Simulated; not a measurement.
All-electron atom: Ce V in [Xe] (the NIST ground configuration). Method: Dirac Kohn-Sham, PBE, spin-unpolarised, spherical densities, finite nucleus; Fermi nuclear charge, rms radius 4.8771 fm; computed with a radial shooting solver on a logarithmic mesh with Libxc functionals.

Unscreened Slater integrals over Kohn-Sham orbitals (cm^-1). Large and small components are both included.

\begin{tabular}{lr}
integral & value \\ \hline
F0(5p3/2,5p3/2) & 118660 \\
F2(5p3/2,5p3/2) & 64594 \\
F0(5p3/2,5p1/2) & 120900 \\
G2(5p3/2,5p1/2) & 65389 \\
F0(5p3/2,5s1/2) & 125820 \\
G1(5p3/2,5s1/2) & 84397 \\
F0(5p3/2,4d5/2) & 146990 \\
F2(5p3/2,4d5/2) & 43707 \\
G1(5p3/2,4d5/2) & 12467 \\
G3(5p3/2,4d5/2) & 12255 \\
F0(5p1/2,5p1/2) & 123340 \\
F0(5p1/2,5s1/2) & 128690 \\
G1(5p1/2,5s1/2) & 88673 \\
F0(5p1/2,4d5/2) & 152030 \\
G3(5p1/2,4d5/2) & 13721 \\
F0(5s1/2,5s1/2) & 135020 \\
F0(5s1/2,4d5/2) & 163920 \\
G2(5s1/2,4d5/2) & 18778 \\
F0(4d5/2,4d5/2) & 266750 \\
F2(4d5/2,4d5/2) & 135990 \\
F4(4d5/2,4d5/2) & 91055 \\
\end{tabular}

Run time: the calculation behind this took 0.09 s (wall time) on one thread (processor not recorded).
